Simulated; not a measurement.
# Isomers

Structures of CH₃BClF, singlet, relaxed at PBE0-D4/def2-TZVP (vibrations not checked; lower isomers may exist, and structures with a doubtful reference or unclear bonds are left out). Program: an electronic-structure code. Basis: def2-TZVPP. Cores are frozen in the correlated methods. B3LYP uses VWN-RPA correlation.

Question: Rank them by CCSD(T) energy, lowest first, and give each one's height above the lowest. Links in brackets join atoms within 1.22 times the sum of their covalent radii (1.1 for two metals). (An estimate is asked for; the value comes from the calculation.)
A.
CH₃BClF ([F][BH][CH2][Cl])
```
7
angstrom
F -2.2606 0.8262 0.2200
B -1.0417 0.7392 -0.2822
C 0.1447 0.3372 0.6609
Cl 0.7806 1.9928 0.9816
H -0.8840 1.0169 -1.4347
H 0.9479 -0.2324 0.1981
H -0.1369 -0.0982 1.6180
```
B.
CH₃BClF ([F][CH][BH][ClH])
```
7
angstrom
F -0.0569 0.6379 -1.6872
C -0.2259 0.3791 -0.3710
B 0.1691 -0.8496 0.2231
Cl -0.1218 -0.6582 2.1424
H -0.6848 1.2257 0.1337
H -1.1257 -1.4271 2.4403
H 0.6706 -1.8930 -0.0199
```
C.
CH₃BClF ([CH3][B]([F])[Cl])
```
7
angstrom
F -0.7096 1.0206 1.3901
C 0.2360 0.0546 -0.7092
B -0.2505 -0.0466 0.7620
Cl -0.2346 -1.5444 1.6833
H -0.5887 0.4013 -1.3412
H 1.0164 0.8186 -0.7870
H 0.6157 -0.8832 -1.1101
```

Answer: Computed: C (0.0 kJ/mol), A (174.6 kJ/mol), B (554.9 kJ/mol). Heights count from the lowest.

Question: Do PBE-D4, r2SCAN-D4, PBE0-D4, B3LYP-D4, wB97M-V, HF, MP2 give the same order? (Judge from chemistry; the calculation decides.)

Answer: By the calculation: All do.

T1 diagnostic: at most 0.013.

For scale, one of the runs: CCSD(T)/def2-TZVPP, 177 basis functions, launched by `dft run in.yaml --threads 2 --pin off --events-out ev --progress --plain --max-ram 4352MiB`. The run took 53 s on 2 CPU threads of an Arm Neoverse V2 (shared host), with 1.7 GiB of host memory at its peak.
